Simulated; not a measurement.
The same group exchange along the group B, Al, Ga.

Gas-phase electronic energies from the program, PBE0-D4/def2-TZVP geometries. CCSD(T)/CBS adds triple-zeta CCSD(T) − MP2 to the extrapolated MP2 energy (def2 sets, frozen cores). This one scheme is used for every species. DFT in def2-TZVPP. B3LYP here is the variant with VWN-RPA as its local correlation; programs differ in this. For Ga outer-core shells are correlated without core-valence functions, which leaves a few kJ/mol of doubt a bond. Scalar relativity is left out up to krypton. Each species was taken in one conformer, which may not be the lowest.

| reaction | ωB97X-V (eV) | PBE-D4 (eV) | CCSD/CBS(def2) (eV) | B3LYP-D4 (eV) |
| --- | --- | --- | --- | --- |
| `[SiH3]BCl` + `O=C(O)O[SiH3]` → `O=C(O)O[SiH2][SiH3]` + `BCl` | -0.20 | -0.22 | -0.18 | -0.21 |
| `[SiH3][AlH][Cl]` + `O=C(O)O[SiH3]` → `O=C(O)O[SiH2][SiH3]` + `[AlH2][Cl]` | 0.06 | 0.08 | 0.09 | 0.06 |
| `[SiH3][GaH][Cl]` + `O=C(O)O[SiH3]` → `O=C(O)O[SiH2][SiH3]` + `[Cl][GaH2]` | 0.19 | 0.19 | 0.25 | 0.23 |

Task: Give the CCSD(T)/CBS values in the same order. (Estimate.)

Result: Computed: -0.19, 0.08, 0.24 eV.

Largest T1 diagnostic: 0.015, for `O=C(O)O[SiH2][SiH3]`.

Wall times of runs on species here: PBE0-D4/def2-TZVP vibrational analysis (7 runs), 2.9 s to 2.8 min each. They ran on 2 to 4 threads of various AMD EPYC and Arm Neoverse processors (where recorded). Some shared hosts; development build.
